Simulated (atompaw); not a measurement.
# Pseudopotential generation for Ag: PAW (atompaw), LDA (PW92), non-relativistic.

atompaw 4.2.0.5 was run on this input:

```
Ag 47
LDA-PW loggrid 1500 logderivrange -8 5 326
5 5 4 0 0 0
5 0 1
5 1 0
0 0 0
c
c
c
v
v
c
c
v
v
c
v
2
2.05 1.95 1.55 1.05
n
n
y
-0.1
n
custom polynom2 7 10 vanderbiltortho sinc
3 0.5 troulliermartins
1.10
1.60
1.20
2.05
2.05
2.05
PWSCFOUT
UPFDX 0.0125d0 UPFXMIN -7.d0 UPFZMESH 47.d0
END
```

Command:

```bash
atompaw < Ag.input > Ag.log
```

Output (summary file):

```
Completed calculations for Ag (AE)

 Exchange-correlation type: LDA, Perdew-Wang correlation

 Radial integration grid is logarithmic
 r0 =   1.8425370E-04 h =   8.6599239E-03   n =      1500 rmax =   8.0000000E+01

 Non-relativistic calculation

 AEatom converged in  30 iterations
   nz     =  47.00
   delta  =       8.669048425322E-17

 All Electron Orbital energies:
  n  l      occupancy      energy
  1  0      2.0000000E+00 -1.8006495E+03
  2  0      2.0000000E+00 -2.5971969E+02
  3  0      2.0000000E+00 -4.7356730E+01
  4  0      2.0000000E+00 -6.4458957E+00
  5  0      1.0000000E+00 -3.1489128E-01
  2  1      6.0000000E+00 -2.4182681E+02
  3  1      6.0000000E+00 -4.0135122E+01
  4  1      6.0000000E+00 -4.1729157E+00
  5  1      0.0000000E+00 -6.4364396E-02
  3  2      1.0000000E+01 -2.6735482E+01
  4  2      1.0000000E+01 -5.9716541E-01

 Total energy
   Total                    :   -10390.02344149145756

 ---
 Completed calculations for Ag (SC)

 Exchange-correlation type: LDA, Perdew-Wang correlation

 Radial integration grid is logarithmic
 r0 =   1.8425370E-04 h =   8.6599239E-03   n =      1500 rmax =   8.0000000E+01

 Non-relativistic calculation

 SCatom converged in   1 iterations
   nz     =  47.00
   delta  =       4.552318090632E-17

 Valence Electron Orbital energies:
  n  l      occupancy      energy
   4  0      2.0000000E+00 -6.4458957E+00
   5  0      1.0000000E+00 -3.1489128E-01
   4  1      6.0000000E+00 -4.1729157E+00
   5  1      0.0000000E+00 -6.4364396E-02
   4  2      1.0000000E+01 -5.9716541E-01

 Total energy
   Total                    :   -10390.02344149161945
   Valence                  :     -539.10393071686099

 PAW parameters:
       lmax =            2
         rc =    2.0519516177981836
        irc =         1077
   rc_shape =    1.9649911787344434
    rc_vloc =    1.5552636970068303
    rc_core =    1.0532620684349268
   Vloc: Norm-conserving Troullier-Martins with l= 3;e=   5.0000E-01
   Projector type: improved polynomial pseudization + Vanderbilt ortho.
   Sinc^2 compensation charge shape zeroed at   1.9650E+00

 Number of basis functions     6
 No.   n  nodes  l      Energy         Cp coeff         Occ
  1    4    3    0   -0.6445896E+01  0.7354199E+00  0.2000000E+01
  2    5    4    0   -0.3148913E+00  0.1419191E+02  0.1000000E+01
  3    4    2    1   -0.4172916E+01  0.2173329E+00  0.6000000E+01
  4    5    3    1   -0.6436440E-01  0.2792151E+02  0.0000000E+00
  5    4    1    2   -0.5971654E+00 -0.1318210E+02  0.1000000E+02
  6  999    2    2   -0.1000000E+00 -0.2703840E+00  0.0000000E+00

 Eigenvalues of overlap operator (in the basis of projectors):
    1        7.88686958E-02
    2        5.15737773E-01
    3        7.61524905E-01
    4        7.15863640E+01
    5        3.01818886E+03
    6        4.71221429E+03

 Orbital leakage outside PAW augmentation regions
   orb  is_core?  %out_of_sphere
   1 0    T           0.00
   2 0    T           0.00
   3 0    T           0.00
   4 0    F           0.48
   5 0    F          85.23
   2 1    T          -0.00
   3 1    T           0.00
   4 1    F           1.35
   5 1    F          96.43
   3 2    T           0.00
   4 2    F          14.68

 Summary of PAW energies
   Total valence energy     :   -539.10393216791101
   Smooth energy            :    -39.03180520564822
   One center               :   -500.07212696226276
   Smooth kinetic           :     58.23600725270875
   Vloc energy              :    -85.61251219437274
   Smooth exch-corr         :    -19.35020949099081
   One-center xc            :   -262.95723684118127
```

The run took about 1 s on one core of a shared server CPU.
